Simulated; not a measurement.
Reactions of `C[Se][SiH3]`.

Program: an electronic-structure code. Geometries: PBE0-D4/def2-TZVP. ΔE: electronic, gas phase. CCSD(T)/CBS adds triple-zeta CCSD(T) − MP2 to the extrapolated MP2 energy (def2 sets, frozen cores). This one scheme is used for every species. For Se outer-core shells are correlated without core-valence functions, which leaves a few kJ/mol of doubt a bond. Scalar relativity is left out up to krypton. Each species was taken in one conformer, which may not be the lowest.

Task: Order these by ΔE at CCSD(T)/CBS, lowest first. (Best estimate.)
A. `C[Se][SiH3]` + `[BH2][AlH][OH]` → `[BH2][AlH][O][SiH3]` + `C[SeH]`
B. `C[Se][SiH3]` + `CB(C)C[SiH3]` → `[SiH3]C[Se][SiH3]` + `CB(C)C`
C. `C[Se][SiH3]` + `O=COC(F)(F)F` → `C[Se]C(F)(F)F` + `O=CO[SiH3]`
D. `C[Se][SiH3]` + ethane → `CC[Se][SiH3]` + CH₄
E. `C[Se][SiH3]` + `C[SeH]` → `C[Se][Se][SiH3]` + CH₄
F. `C[Se][SiH3]` + `CC1N=C1S` → `C[Se][SiH2]S` + `CC1C=N1`

Result: F (-20.0 kcal/mol), E (-17.9 kcal/mol), A (-10.9 kcal/mol), C (-7.6 kcal/mol), D (-2.9 kcal/mol), B (+3.9 kcal/mol).

Largest T1 diagnostic: 0.016, for `O=CO[SiH3]`.

Wall times of runs on species here: PBE0-D4/def2-TZVP vibrational analysis (14 runs), 1.7 s to 4.9 min each. They ran on 2 to 4 threads of various AMD EPYC, Arm Neoverse and Intel Xeon processors (where recorded). Some shared hosts; development build.
